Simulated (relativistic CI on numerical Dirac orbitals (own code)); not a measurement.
**Line list: Electric-dipole lines, Hs17+**

Computed by Dirac-Coulomb-Breit CI, separate exchange-only KLI orbitals for each configuration, QED by a radiative potential, unscaled Slater integrals (own radial code, finite nucleus).

CI space (outside the closed core [Xe] 4f14 5d10 6p6): 5f5 6s2, 5f7, 5f6 6s, 5f4 6s2 7s, 5f6 7s, 5f4 6s2 7p, 5f3 6s2 7s2, 5f5 7s2. Levels of other configurations are missing.

```tsv
λ vac (nm)	Lower	Upper	A (s⁻¹)	log gf	S velocity/length
34.952	5f5 6s2 6F°_3/2 [4]	5f6 6s 8F_1/2 [200]	5.49e-01	-10.70	0.48
35.547	5f5 6s2 6F°_1/2 [5]	5f6 6s 8F_1/2 [200]	4.63e-02	-11.76	0.82
38.493	5f5 6s2 6F°_7/2 [9]	5f6 6s 8F_5/2 [199]	1.03e-01	-10.86	0.95
38.876	5f5 6s2 6F°_1/2 [5]	5f6 6s 8F_3/2 [196]	2.04e-02	-11.73	0.29
41.131	5f5 6s2 6F°_5/2 [12]	5f6 6s 8F_5/2 [199]	3.11e-02	-11.32	1.09
41.215	5f5 6s2 4F°_3/2 [16]	5f6 6s 8F_1/2 [200]	6.10e-01	-10.51	1.12
41.697	5f5 6s2 6P°_3/2 [19]	5f6 6s 8F_1/2 [200]	1.56e+00	-10.09	0.77
42.130	5f5 6s2 2P°_1/2 [21]	5f6 6s 8F_1/2 [200]	1.55e-01	-11.08	0.62
42.278	5f5 6s2 6H°_5/2 [15]	5f6 6s 8F_5/2 [199]	3.63e-02	-11.23	0.71
42.634	5f5 6s2 6F°_1/2 [5]	5f6 6s 6D_1/2 [190]	4.92e-02	-11.57	0.64
43.892	5f5 6s2 6F°_5/2 [12]	5f6 6s 8F_3/2 [196]	3.20e-02	-11.43	2.97
45.388	5f5 6s2 4P°_3/2 [32]	5f6 6s 8F_1/2 [200]	7.92e-01	-10.31	1.29
46.355	5f5 6s2 6P°_3/2 [19]	5f6 6s 8F_3/2 [196]	2.40e-01	-10.51	0.50
48.820	5f5 6s2 2D°_3/2 [44]	5f6 6s 8F_1/2 [200]	6.59e-01	-10.33	1.72
51.056	5f5 6s2 4F°_3/2 [16]	5f6 6s 6D_1/2 [190]	9.58e-02	-11.13	3.27
51.798	5f5 6s2 6P°_3/2 [19]	5f6 6s 6D_1/2 [190]	1.58e-01	-10.90	4.75
52.468	5f5 6s2 2P°_1/2 [21]	5f6 6s 6D_1/2 [190]	8.95e-02	-11.13	0.36
52.531	5f5 6s2 4P°_1/2 [58]	5f6 6s 8F_1/2 [200]	3.41e-01	-10.55	1.88
56.129	5f5 6s2 4F°_3/2 [70]	5f6 6s 8F_1/2 [200]	1.22e-01	-10.94	0.72
65.681	5f5 6s2 4D°_3/2 [104]	5f6 6s 8F_1/2 [200]	1.24e-01	-10.80	1.79
```

Terms are leading LS components. Brackets give the number of a level in order of energy, since labels repeat. The list gives strong lines, with weight on those to low levels, among the lowest 200 of 2735 levels, so that lines to higher ones, which can be the strongest, are missing. Levels whose partners in the same complex of configurations lie outside the list can be far off, and so can their lines. Rates are taken at the computed energies, electric ones in the length gauge. A velocity-to-length ratio far from 1 marks an uncertain rate.

At this charge energies of transitions that change n are usually good to better than 1 %, and those within a shell (Δn = 0) to a few per cent. Terms inside the open d or f shell come out 10 to 20 % too wide with unscaled integrals.

LS names give the leading component of a level, which can be under half, so a name can repeat, a term be missing and a line seem to break the LS rules.

Timing: the calculation behind this took 1.5 s (wall time) on one thread (processor not recorded).
